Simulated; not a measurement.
Cf I, 98 electrons, occupied as [Rn] 5f10 7s2. Calculated with a radial shooting solver on a logarithmic mesh with Libxc functionals: non-relativistic Kohn-Sham, BLYP, spin-polarised, spherical densities, point nucleus; open shells are filled with parallel spins first (spin-orbit coupling, left out, can overturn this in heavy ions); relativity is left out, which matters for an element this heavy.

Normalised radial functions P(r) = r R(r), r in bohr:

r         6s down    6p up    5f up
0.001903   0.0553   0.0030   0.0000
0.002233   0.0627   0.0041   0.0000
0.002621   0.0707   0.0055   0.0000
0.0031     0.0794   0.0076   0.0000
0.003638   0.0879   0.0102   0.0000
0.004304   0.0965   0.0138   0.0000
0.005051   0.1039   0.0182   0.0000
0.005975   0.1101   0.0244   0.0000
0.007011   0.1135   0.0318   0.0000
0.008294   0.1133   0.0417   0.0001
0.009733   0.1082   0.0534   0.0002
0.01142    0.0967   0.0673   0.0003
0.01351    0.0766   0.0844   0.0005
0.01586    0.0488   0.1025   0.0009
0.01876    0.0104   0.1223   0.0017
0.02201   -0.0335   0.1402   0.0030
0.02604   -0.0840   0.1548   0.0053
0.03056   -0.1303   0.1610   0.0091
0.03614   -0.1680   0.1542   0.0157
0.04242   -0.1833   0.1304   0.0260
0.04978   -0.1687   0.0865   0.0420
0.05888   -0.1142   0.0189   0.0676
0.0691    -0.0265  -0.0603   0.1033
0.08174    0.0881  -0.1444   0.1556
0.09592    0.1913  -0.2049   0.2211
0.1135     0.2536  -0.2220   0.3047
0.1332     0.2347  -0.1754   0.3924
0.1575     0.1183  -0.0583   0.4792
0.1848    -0.0610   0.0939   0.5373
0.2169    -0.2447   0.2369   0.5483
0.2566    -0.3527   0.3116   0.4851
0.3011    -0.3063   0.2632   0.3396
0.3562    -0.0929   0.0831   0.1001
0.418      0.1947  -0.1576  -0.1870
0.4945     0.4462  -0.3789  -0.5053
0.5803     0.5111  -0.4601  -0.7732
0.6865     0.3362  -0.3510  -0.9677
0.8056    -0.0143  -0.0822  -1.0446
0.9453    -0.4231   0.2654  -1.0189
1.118     -0.7732   0.6039  -0.9077
1.312     -0.9434   0.8174  -0.7555
1.552     -0.9332   0.8881  -0.5810
1.822     -0.7864   0.8218  -0.4245
2.155     -0.5657   0.6608  -0.2859
2.529     -0.3601   0.4763  -0.1841
2.992     -0.1931   0.2983  -0.1082
3.511     -0.0916   0.1687  -0.0606
4.12      -0.0368   0.0837  -0.0313
4.873     -0.0116   0.0341  -0.0141
5.719     -0.0031   0.0122  -0.0059
6.765     -0.0006   0.0033  -0.0020
7.939     -0.0001   0.0008  -0.0006
9.391     0.0000   0.0001  -0.0001
11.02     0.0000   0.0000  0.0000
13.04     0.0000   0.0000  0.0000
15.3      0.0000   0.0000  0.0000

6s down: eigenvalue -36.847 eV, 5 radial nodes at r = 0.0195, 0.0720, 0.176, 0.376, 0.801 bohr, <r> = 1.57 bohr, 90 % of the charge inside 2.25 bohr. 6p up: eigenvalue -22.665 eV, 4 radial nodes at r = 0.0613, 0.168, 0.377, 0.838 bohr, <r> = 1.77 bohr, 90 % of the charge inside 2.57 bohr. 5f up: eigenvalue -12.903 eV, 1 radial node at r = 0.378 bohr, <r> = 1.08 bohr, 90 % of the charge inside 1.71 bohr.

The calculation behind this needed 0.37 s on one thread (processor not recorded).
